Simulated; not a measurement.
Reactions of C₈H₇F₃, SMILES `FC(F)(F)Cc1ccccc1`.

Gas-phase electronic energies from the program, PBE0-D4/def2-TZVP geometries. CBS: MP2 limit from def2 TZ/QZ plus the TZ coupled-cluster correction, frozen cores. This one scheme is used for every species. DFT in def2-TZVPP. Elements past krypton have def2 core potentials. For Br, Ge, Sn outer-core shells are correlated without core-valence functions, which leaves a few kJ/mol of doubt a bond. Scalar relativity is left out up to krypton. One conformer a species, not always the lowest.

| reaction | ωB97X-V (kJ/mol) | ωB97M-V (kJ/mol) |
| --- | --- | --- |
| `FC(F)(F)Cc1ccccc1` + H–F → `Fc1ccccc1` + `CC(F)(F)F` | 24 | 26 |
| `FC(F)(F)Cc1ccccc1` + `[OH][SnH3]` → `FC(F)(F)[O][SnH3]` + `Cc1ccccc1` | -22 | -21 |
| `FC(F)(F)Cc1ccccc1` + H₂O → `OCc1ccccc1` + `FC(F)F` | 71 | 74 |
| `FC(F)(F)Cc1ccccc1` + `OBCl` → `FC(F)(F)OBCl` + `Cc1ccccc1` | 35 | 36 |
| `FC(F)(F)Cc1ccccc1` + `C[SiH2][NH][GeH3]` → `C[SiH2][N]([GeH3])c1ccccc1` + `CC(F)(F)F` | 10 | 10 |
| `FC(F)(F)Cc1ccccc1` + `OBCl` → `FC(F)(F)COBCl` + `c1ccccc1` | 69 | 72 |
| `FC(F)(F)Cc1ccccc1` + NH₃ → `NCc1ccccc1` + `FC(F)F` | 64 | 66 |
| `FC(F)(F)Cc1ccccc1` + HBr → `FC(F)(F)CBr` + `c1ccccc1` | 42 | 42 |

Problem. Give the CCSD(T)/CBS values in the same order. (An estimate is asked.)

Solution. The program gave: 42, -13, 79, 41, 8, 74, 65, 41 kJ/mol.

Largest T1 diagnostic: 0.014, for `[OH][SnH3]`.

Wall-clock times of runs on species here: PBE0-D4/def2-TZVP vibrational analysis (14 runs), 0.8 s to 9 min each. They ran on 2 to 4 threads of various AMD EPYC, Arm Neoverse and Intel Xeon processors (where recorded), plus one NVIDIA H100 GPU for 2 of the runs. Some shared hosts and GPUs; development build.
